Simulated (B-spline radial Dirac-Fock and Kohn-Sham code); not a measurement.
## Atomic SCF run for Pu²⁺

ΔSCF core binding energies without Breit or QED terms, calculated with a radial finite-basis atomic code. Keys: rel is the Hamiltonian (dirac, or spin-free x2c and nr, where L3 and M5 stand for the whole 2p and 3d shells), method is hf or an exchange,correlation pair (spin-unpolarised, also for the hole states), nuc the nuclear model, radius_factor scales its radius, rmax is the box in bohr, h the logarithmic mesh step, order the B-spline order, points the quadrature points per cell, c_factor scales the speed of light, and damp, ndamp, maxit and tol steer the iteration. The run stops when the commutator error falls below 10·tol·max(1, Z/10), or the numerical noise floor, and the energy has settled to about 1e-8 Ha; the virial ratio is −V/T.

Input (task.json):

```json
{"items": [{"Z": 94, "q": 2, "cfg": [[1, 0, 2], [2, 0, 2], [2, 1, 6], [3, 0, 2], [3, 1, 6], [3, 2, 10], [4, 0, 2], [4, 1, 6], [4, 2, 10], [4, 3, 14], [5, 0, 2], [5, 1, 6], [5, 2, 10], [5, 3, 6], [6, 0, 2], [6, 1, 6]], "A": 244, "rrms": 5.8948, "do": "settings", "holes": ["K", "L3", "M5"],
  "settings": [{"rel": "dirac", "method": "hf", "nuc": "fermi", "radius_factor": 1.0, "rmax": 45.0, "h": 0.3, "order": 8, "points": 10, "c_factor": 1.0, "maxit": 60, "damp": 0.0, "ndamp": 3, "tol": 1e-08}]}]}
```

Command: `python xray2_run.py task.json out`

Ground-state iterations:

```
iter   energy (Ha)        error
   1   -29640.92447945  3.99e+00
   2   -29650.35926566  5.44e-01
   3   -29641.51867541  5.99e-01
   4   -29647.50167835  6.21e-01
   5   -29638.31505847  7.08e-01
   6   -29654.91780491  1.52e-01
   7   -29655.24578294  5.05e-02
   8   -29655.28387617  4.58e-03
   9   -29655.28424676  2.38e-03
  10   -29655.28435138  3.86e-04
  11   -29655.28435472  2.70e-05
  12   -29655.28435475  6.30e-06
  13   -29655.28435475  4.68e-07
```

The ground state converged in 13 iterations, with total energy -29655.28435 Ha, virial ratio 1.80880 and highest orbital energy -20.18 eV. ΔSCF binding energies: K (1s) 122592.5 eV, L3 (2p3/2) 18135.8 eV, M5 (3d5/2) 3802.2 eV.
